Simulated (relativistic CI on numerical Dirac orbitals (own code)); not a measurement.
## Slater and spin-orbit integrals, Fm²²⁺

Method of calculation: Dirac-Coulomb-Breit CI, orbitals from a KLI potential per configuration, QED by a radiative potential, unscaled Slater integrals (own radial code, finite nucleus).

Slater integrals F^k, G^k are unscaled and averaged over j, outside the closed core [Kr] 4d10 4f14; ζ comes from projecting the Hamiltonian with its Breit term on Σ l·s of the shell.

- 5s2 5p6 5d9 5f: ζ(5d) = 53921, F^2(5d,5f) = 140280, F^4(5d,5f) = 95348, G^1(5d,5f) = 173830, G^3(5d,5f) = 111030, G^5(5d,5f) = 80851, ζ(5f) = 7922.7 cm⁻¹; <r>(5d) = 0.6845, <r^2>(5d) = 0.5268, <r>(5f) = 0.7694, <r^2>(5f) = 0.6712 (bohr units).
- 5s2 5p6 5d9 6s: ζ(5d) = 54278, G^2(5d,6s) = 38734 cm⁻¹; <r>(5d) = 0.683, <r^2>(5d) = 0.5246, <r>(6s) = 1.001, <r^2>(6s) = 1.111 (bohr units).
- 5s2 5p6 5d9 5g: ζ(5d) = 54167, F^2(5d,5g) = 123630, F^4(5d,5g) = 80924, G^2(5d,5g) = 107010, G^4(5d,5g) = 75186, G^6(5d,5g) = 56830, ζ(5g) = 78.096 cm⁻¹; <r>(5d) = 0.6836, <r^2>(5d) = 0.5255, <r>(5g) = 0.9171, <r^2>(5g) = 0.9515 (bohr units).

Averages of the first 9 configurations, taken without configuration mixing, which lowers the lowest level and can move excited configurations by several eV; other configurations of the list can lie among them:

```json
{"Configuration": "5s2 5p6 5d10", "Parity": "even", "States": "1", "Average energy above the lowest level (eV)": "0.0"}
{"Configuration": "5s2 5p6 5d9 5f", "Parity": "odd", "States": "140", "Average energy above the lowest level (eV)": "156.3"}
{"Configuration": "5s2 5p6 5d9 6s", "Parity": "even", "States": "20", "Average energy above the lowest level (eV)": "144.1"}
{"Configuration": "5s2 5p6 5d9 5g", "Parity": "even", "States": "180", "Average energy above the lowest level (eV)": "299.8"}
{"Configuration": "5s2 5p5 5d10 5f", "Parity": "even", "States": "84", "Average energy above the lowest level (eV)": "334.2"}
{"Configuration": "5s2 5p6 5d9 6p", "Parity": "odd", "States": "60", "Average energy above the lowest level (eV)": "203.4"}
{"Configuration": "5s2 5p6 5d9 6d", "Parity": "even", "States": "100", "Average energy above the lowest level (eV)": "272.0"}
{"Configuration": "5s2 5p5 5d10 5g", "Parity": "odd", "States": "108", "Average energy above the lowest level (eV)": "478.3"}
{"Configuration": "5s 5p6 5d10 5f", "Parity": "odd", "States": "28", "Average energy above the lowest level (eV)": "489.2"}
```

Cost: the calculation behind this took 1.3 s of wall time on one thread of Arm Neoverse N1. The host was shared with other jobs, which can slow a run.
